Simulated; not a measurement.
Hf LXVII, configuration [He] 2s2 3p2 (not the ground configuration).

All-electron calculation, Dirac Kohn-Sham, SOGGA, spin-unpolarised, spherical densities, point nucleus; open shells fill j = l - 1/2 first. Program: a radial shooting solver on a logarithmic mesh with Libxc functionals.

Energy parts (eV):
total: -202875.71
kinetic: 239571.90
electron-nucleus: -447700.65
Hartree: 7199.28
exchange-correlation: -1946.24

Orbitals (lengths in bohr, moments of r in powers of bohr; <r^-3> diverges for s and p1/2; r(90%) holds 90 % of the orbital's charge):
[
 {"orbital": "1s1/2", "occ.": "2", "eigenvalue (eV)": "-72959.27", "<r^-3>": "-", "r(90%)": "0.0344", "<1/r>": "84.04", "small-component weight": "7.37e-02"},
 {"orbital": "2s1/2", "occ.": "2", "eigenvalue (eV)": "-17726.69", "<r^-3>": "-", "r(90%)": "0.119", "<1/r>": "21.32", "small-component weight": "1.80e-02"},
 {"orbital": "3p1/2", "occ.": "2", "eigenvalue (eV)": "-7437.185", "<r^-3>": "-", "r(90%)": "0.248", "<1/r>": "8.888", "small-component weight": "7.54e-03"},
 {"orbital": "3p3/2", "occ.": "0", "eigenvalue (eV)": "-7052.647", "<r^-3>": "5053", "r(90%)": "0.262", "<1/r>": "7.973", "small-component weight": "7.13e-03"}
]

The highest occupied level is 3p1/2 at -7437.2 eV. Summed over all electrons, <r^2> = 0.07948 bohr^2, which gives a Langevin (diamagnetic) susceptibility term of -0.0629 x 10^-6 cm^3/mol. The density falls to 0.001 e/bohr^3 at r = 0.50 bohr.

The run behind this took 0.03 s of wall time on one thread (processor not recorded).
